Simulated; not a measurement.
Calculated with an electronic-structure code (gas phase, PBE0-D4/def2-TZVP geometries, no zero-point term in ΔE). CCSD(T)/CBS is the MP2 limit (def2-TZVPP, def2-QZVPP) plus CCSD(T) − MP2 in def2-TZVPP, frozen cores. This one scheme is used for every species. DFT in def2-TZVPP. B3LYP here is the variant with VWN-RPA as its local correlation; programs differ in this. HSE06 is defined as in plane-wave codes. Each species was taken in one conformer, which may not be the lowest.

Reaction (formal loss of a carbene): `C/C(F)=C/C(F)F` → `F[C]F` + `C=C(C)F`

| level | ΔE (eV) | difference from CCSD(T)/CBS |
| --- | --- | --- |
| LDA (SPW92) | 3.19 | 0.57 |
| revPBE-D4 | 2.59 | -0.03 |
| BLYP-D4 | 2.45 | -0.17 |
| r2SCAN-D4 | 2.76 | 0.14 |
| B97M-V | 2.60 | -0.02 |
| PBE0-D4 | 2.83 | 0.21 |
| B3LYP-D4 | 2.61 | -0.01 |
| r2SCANh-D4 | 2.79 | 0.17 |
| r2SCAN0-D4 | 2.84 | 0.22 |
| HSE06-D4 | 2.82 | 0.20 |
| BHLYP-D4 | 2.72 | 0.10 |
| CAM-B3LYP-D4 | 2.69 | 0.07 |
| ωB97M-V | 2.57 | -0.05 |
| PBE-QIDH | 2.85 | 0.23 |
| PBE | 2.63 | 0.01 |
| revPBE | 2.38 | -0.24 |
| BLYP | 2.31 | -0.31 |
| r2SCAN | 2.74 | 0.12 |
| PBE0 | 2.77 | 0.15 |
| B3LYP | 2.50 | -0.12 |
| r2SCANh | 2.77 | 0.15 |
| r2SCAN0 | 2.82 | 0.20 |
| HSE06 | 2.77 | 0.15 |
| BHLYP | 2.64 | 0.02 |
| CAM-B3LYP | 2.63 | 0.01 |
| LC-ωPBE | 2.76 | 0.14 |
| RPA@PBE/def2-TZVPP | 2.39 | -0.23 |
| CCSD/def2-SVP | 2.66 | 0.04 |
| CCSD(T)/def2-SVP | 2.64 | 0.02 |
| HF/def2-TZVPP | 2.30 | -0.32 |
| MP2/def2-TZVPP | 2.78 | 0.16 |
| SCS-MP2/def2-TZVPP | 2.66 | 0.04 |
| CCSD/def2-TZVPP | 2.57 | -0.05 |
| CCSD(T)/def2-TZVPP | 2.57 | -0.05 |
| HF/def2-QZVPP | 2.29 | -0.33 |
| MP2/def2-QZVPP | 2.81 | 0.19 |
| SCS-MP2/def2-QZVPP | 2.68 | 0.06 |
| HF/CBS(def2) | 2.28 | -0.34 |
| MP2/CBS(def2) | 2.84 | 0.22 |
| CCSD/CBS(def2) | 2.62 | 0.00 |
| CCSD(T)/CBS | 2.62 | 0 |

Problem. What do rigid-rotor, harmonic-oscillator terms from PBE0-D4/def2-TZVP frequencies (298.15 K, 1 bar) make of the CCSD(T)/CBS value? (An estimate is asked.)

Solution. Computed: ΔZPE = -0.19 eV, ΔH = +2.47 eV, ΔS = 167 J/(mol·K), ΔG = +1.95 eV. Modes under 50 cm⁻¹ make the entropy rough.

Largest T1 diagnostic among the species: 0.017.

From BLYP to BHLYP (50 % exact exchange), in def2-TZVPP and without D4, ΔE moves by +0.33 eV. The D4 term adds +0.11 eV with B3LYP and +0.06 eV with PBE0; it sums over pairs of atoms, weighted by their polarisabilities, and B3LYP, whose exchange is more repulsive, gets the larger term.

CCSD(T)/CBS has its own doubt, a few kJ/mol and more with outer-core shells, so smaller differences from it don't rank the levels.

Wall times of runs on species here (3 to 12 atoms): BLYP-D4/def2-TZVPP single point (3 runs), 0.61 to 2.3 s each; BHLYP-D4/def2-TZVPP single point (3 runs), 0.66 to 3.2 s each; CAM-B3LYP-D4/def2-TZVPP single point (3 runs), 0.71 to 4 s each; r2SCAN0-D4/def2-TZVPP single point (3 runs), 1.1 to 6 s each; PBE0-D4/def2-TZVP relaxation (3 runs), 6.5 to 31 s each; PBE0-D4/def2-TZVP vibrational analysis (3 runs), 4.8 s to 3.6 min each. They ran on 2 to 4 threads of various AMD EPYC and Arm Neoverse processors. The hosts were shared, and the program was a development build.
